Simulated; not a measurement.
The numbers below are computed, except where a source is named.
Species: Es2+. Configuration: [Rn] 5f8.5 6d2.5 (fractional occupations, a model configuration).

Code: a radial shooting solver on a logarithmic mesh with Libxc functionals. Model: scalar-relativistic Kohn-Sham, r2SCAN, spin-unpolarised, spherical densities, finite nucleus; meta-GGA in the generalised Kohn-Sham scheme; Fermi nuclear charge, rms radius 5.85 fm (estimated from 0.836 A^(1/3) + 0.57 fm).

Energy parts (eV):
| part | energy |
|---|---|
| total | -919661.29 |
| kinetic | 1117698.59 |
| electron-nucleus | -2358762.19 |
| Hartree | 336068.40 |
| exchange-correlation | -14666.10 |

Orbitals (lengths in bohr, moments of r in powers of bohr; r(90%) holds 90 % of the orbital's charge):
orbital  occ.  eigenvalue (eV)   <1/r>       <r^4>  r(90%)
1s          2        -139164.8   140.8   1.313e-07  0.0228
2s          2        -26843.98   33.28  0.00001729  0.0802
2p          6        -21680.91   26.56  0.00001709  0.0799
3s          2        -6971.959   12.18   0.0006069   0.194
3p          6        -5558.632   10.32   0.0007704   0.207
3d         10        -4464.840   9.471   0.0006030   0.195
4s          2        -1880.165   5.331     0.01179   0.406
4p          6        -1418.601   4.600     0.01702   0.445
4d         10        -999.7687   4.147     0.02100   0.471
4f         14        -574.2567   3.805     0.02166   0.476
5s          2        -453.2360   2.450      0.1957   0.815
5p          6        -306.2062   2.093      0.3269   0.928
5d         10        -162.5927   1.767      0.6197    1.09
5f        8.5         -30.3293   1.254       3.444    1.65
6s          2         -83.4112   1.063       4.391    1.78
6p          6         -47.1978  0.8366       10.69    2.23
6d        2.5         -16.4497  0.5423       66.80    3.54

The highest occupied level is 6d at -16.450 eV. The density falls to 0.001 e/bohr^3 at r = 4.01 bohr.

Cost: the calculation behind this took 0.13 s of wall time on one thread (processor not recorded).
